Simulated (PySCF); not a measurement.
These compounds are isomers of formula C$_{5}$H$_{9}$ClOSi.

A. SMILES O=C(Cl)[C@H]1C[C@H]([SiH3])C1
B. SMILES C=CCC(=O)[SiH2]CCl
C. `C#C[Si@@H](Cl)[C@@H](C)OC`
D. `CC/C(=C/[SiH3])C(=O)Cl`

Spectrum 1. $^{13}$C{$^{1}$H} NMR (computed): δ 105.4 (CH), 87.7 (C), 77.9 (CH), 59.7 (CH3), 16.7 (CH3).

Spectrum 2. $^{13}$C{$^{1}$H} NMR (computed): δ 182.2 (C), 166.4 (CH), 160.4 (C), 35.0 (CH2), 18.9 (CH3).

Spectrum 3. $^{13}$C{$^{1}$H} NMR (computed): δ 186.2 (C), 46.4 (CH), 28.5 (CH2), 8.8 (CH).

Spectrum 4. $^{13}$C{$^{1}$H} NMR (computed): δ 241.2 (C), 138.7 (CH), 131.3 (CH2), 61.7 (CH2), 28.3 (CH2).

- shieldings: GIAO PBE0/pcSseg-1
- GFN2-xTB structure
- code: PySCF 2.14.0 with density-fitted response routines
- single conformer, no solvent, no relativistic terms, equivalent nuclei averaged

δ = σ(ref) − σ, references computed at the same level: TMS for $^{13}$C. Shifts are as computed. Against solution values, carbons near 30 ppm lie about +3 ppm off and those near 130 ppm about +5 ppm; carbons on Cl a further +6 ppm. Of 1211 compounds with measured shifts, 218 miss one by over three times the rms of a fit or turn the order of signals round; such compounds aren't used in these exercises. Carbons bonded to Cl come out too deshielded.

**Question.** Match each spectrum to its structure.

**Answer.** 1–C, 2–D, 3–A, 4–B.

- Spectrum 1 (C): 5 $^{13}$C signals; δC 87.7 is an alkyne carbon; δC 77.9 is an sp3 CH bonded to O and Si.
- Spectrum 2 (D): 5 $^{13}$C signals; δC 166.4 is a β carbon of a C=C–C=O unit; δC 160.4 is an α carbon of a C=C–C=O unit.
- Spectrum 3 (A): 4 $^{13}$C signals; δC 46.4 is an sp3 CH α to a carbonyl; δC 28.5 is an sp3 CH2 in a ring.
- Spectrum 4 (B): 5 $^{13}$C signals; δC 138.7 is an alkene CH; δC 131.3 is a terminal =CH2 carbon.

Timing: 4 timed runs behind this (PBE0/pcSseg-1 NMR shielding; inputs of 17 atoms) took 33 to 95 s of wall time each, on one thread of Arm Neoverse V1 or Arm Neoverse V2 (where recorded). Some hosts were shared, so the times are rough.
